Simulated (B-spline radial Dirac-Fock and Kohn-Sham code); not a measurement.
Binding energies of Re⁵⁺

System: Re⁵⁺, configuration [Xe] 4f14 5d2, inside a Watson sphere of charge -5 and radius 1.8 Å (a model of the Madelung potential; inside it an electron's potential energy is raised by 40.0 eV); nuclear rms radius 5.3698 fm (A = 187).

Input of the calculation (task.json; shells as n, l, electrons):

```json
{"items": [{
  "Z": 75,
  "q": 5,
  "cfg": [[1, 0, 2], [2, 0, 2], [2, 1, 6], [3, 0, 2], [3, 1, 6], [3, 2, 10], [4, 0, 2], [4, 1, 6], [4, 2, 10], [4, 3, 14], [5, 0, 2], [5, 1, 6], [5, 2, 2]],
  "A": 187,
  "rrms": 5.3698,
  "watson": [-5, 1.8],
  "do": ["binding"]
}]}
```

Command: `python xray_run.py task.json out`

The computed values come from a radial atomic solver: Dirac-Fock ΔSCF + Breit + QED. The model has no electron correlation. Energies are counted from the vacuum level.

All terms are in eV, carry their sign (relaxation lowers the binding energy) and add up to the binding energy; ⟨r⟩ is the mean radius of the orbital in the initial state.

```csv
subshell,−ε (Koopmans),relaxation,Gaunt,retardation,self-energy,vacuum polarisation,binding energy,⟨r⟩ (bohr)
1s,72160.0,-86.92,-263.71,24.14,-155.67,29.97,71707.8,0.018
2s,12667.2,-51.22,-28.94,2.05,-22.56,4.08,12570.6,0.076
2p1/2,12095.0,-55.77,-49.82,5.31,-0.22,0.19,11994.6,0.063
2p3/2,10652.4,-52.56,-34.08,7.27,-1.68,-0.15,10571.2,0.071
3s,3011.9,-28.09,-5.19,0.32,-5.18,0.91,2974.7,0.196
3p1/2,2757.8,-29.14,-9.22,0.86,-0.16,0.04,2720.2,0.187
3p3/2,2439.8,-27.42,-5.99,1.36,-0.42,-0.04,2407.2,0.202
3d3/2,2018.8,-30.19,-3.94,0.35,0.37,-0.04,1985.3,0.177
3d5/2,1950.4,-29.58,-2.65,0.38,0.18,-0.04,1918.7,0.181
4s,678.7,-10.49,-1.05,0.07,-1.25,0.22,666.2,0.441
4p1/2,571.6,-10.33,-1.90,0.18,-0.02,0.01,559.5,0.446
4p3/2,496.6,-9.21,-1.12,0.29,-0.08,-0.01,486.5,0.477
4d3/2,320.5,-8.90,-0.51,0.04,0.09,-0.01,311.2,0.494
4d5/2,306.5,-8.54,-0.25,0.05,0.05,-0.01,297.8,0.505
4f5/2,82.96,-7.56,0.15,-0.04,0.06,-0.01,75.55,0.565
4f7/2,80.27,-7.36,0.25,-0.04,0.05,-0.01,73.16,0.573
5s,120.6,-1.52,-0.16,0.01,-0.22,0.04,118.7,1.036
5p1/2,84.33,-1.33,-0.26,0.02,0.00,0.00,82.76,1.119
5p3/2,72.17,-1.08,-0.14,0.04,-0.01,0.00,70.98,1.202
5d,26.24,-0.49,0.00,0.00,0.01,0.00,25.76,1.551
```

For the deepest level, K (1s), the Breit terms make up -0.334 % of the binding energy, QED -0.175 % and orbital relaxation -0.121 %.
